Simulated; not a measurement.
PBE against PBE0 for MoN. Each level is taken at its own relaxed geometries (where no basis is named, def2-TZVP with def2 ECPs; DFT functionals carry a dispersion term only where D3 is named).

The structure compared is the lowest at PBE0 among those that both levels reach and that pass the checks made (modes over 15 cm⁻¹, clear bonding, no singlet with degenerate open orbitals and, where defined, T1 under 0.022 for singlets or 0.03 for open shells and <S²> within 0.1 of the pure value). Its geometry at PBE0:

```xyz
2

Mo    -0.0161    -0.0107    -0.8075
N      0.0161     0.0107     0.8075
```
Charge 0, spin multiplicity 4.

```csv
quantity,PBE,B3LYP (VWN5),PBE0,PBE − PBE0
mean N–Mo bond of the quartet (Å),1.636,1.627,1.615,+0.021
highest mode of the quartet (cm⁻¹),1102,1116,1129,-28
```

Open shells are unrestricted. Multiplicity 2 is left out (<S²> = 1.755 at PBE0). Multiplicity 6 is left out (<S²> = 8.856 at PBE0). The multiplicity alone is fixed; the levels may sit in different spatial states. CCSD(T) was run as well and its T1 diagnostic is 0.069 or more at all its ends: a warning sign that the checks above can't see in DFT.

PBE0 is itself an approximate functional, so these are differences between two approximations. Differences are taken before rounding.
Like structures have the same bonds, angles within 12° and torsions within 30°; open shells and d-metal species must also agree within 0.045 Å and 12 % in the top mode, and such a diatomic may not be both longer by over 0.015 Å and stiffer by over 3 % at one level, to screen out the grossest mismatches of electronic state.
Spin–orbit coupling is left out, which matters for heavy atoms.
Bonds are judged by distance (1.2 times the sum of covalent radii, 1.32 for bridging hydrogen, 1.5 where pieces are held stiffly; atoms across a flat four-ring of two O, N, S or halogen bridges, and doubly bridged s-block atoms, are not joined).
